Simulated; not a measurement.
Reactions of C$_{3}$H$_{8}$O$_{2}$ (`COCOC`).

Gas-phase electronic energies from the program, PBE0-D4/def2-TZVP geometries. CCSD(T)/CBS adds triple-zeta CCSD(T) − MP2 to the extrapolated MP2 energy (def2 sets, frozen cores). This one scheme is used for every species. Functionals use def2-TZVPP. Elements past krypton have def2 core potentials. For Ga, Se, Zr outer-core shells are correlated without core-valence functions, which leaves a few kJ/mol of doubt a bond. Scalar relativity is left out up to krypton. Each species was taken in one conformer, which may not be the lowest.

```tsv
reaction	ωB97X-V (kJ/mol)	ωB97M-V (kJ/mol)	CCSD(T)/CBS(def2) (kJ/mol)
`COCOC` + `N[SiH2][GaH2]` → `CN[SiH2][GaH2]` + `COCO`	-2	-3	-4
`COCOC` + `[CH3][Zr]([NH2])([OH])[OH]` → `C[O][Zr]([CH3])([NH2])[OH]` + `COCO`	7	7	6
`COCOC` + NH₃ → `COCN` + CH₃OH	14	13	13
`COCOC` + `[F][AlH2]` → `CO[CH2][AlH][F]` + CH₃OH	-4	-10	-11
`COCOC` + `[OH][GaH][SeH]` → `C[O][GaH][SeH]` + `COCO`	18	18	18
`COCOC` + `CCC` → `CCCCOC` + CH₃OH	2	0	-5
`COCOC` + `C[Se][SiH2]O` → `CO[SiH2][Se]C` + `COCO`	8	7	8
```

Largest T1 diagnostic: 0.016, for `[CH3][Zr]([NH2])([OH])[OH]`.

Wall-clock times of runs on species here: PBE0-D4/def2-TZVP vibrational analysis (11 runs), 3 s to 4.1 min each. They ran on 2 to 4 threads of various AMD EPYC and Arm Neoverse processors (where recorded), plus one NVIDIA H100 GPU for 3 of the runs. Some shared hosts and GPUs; development build.
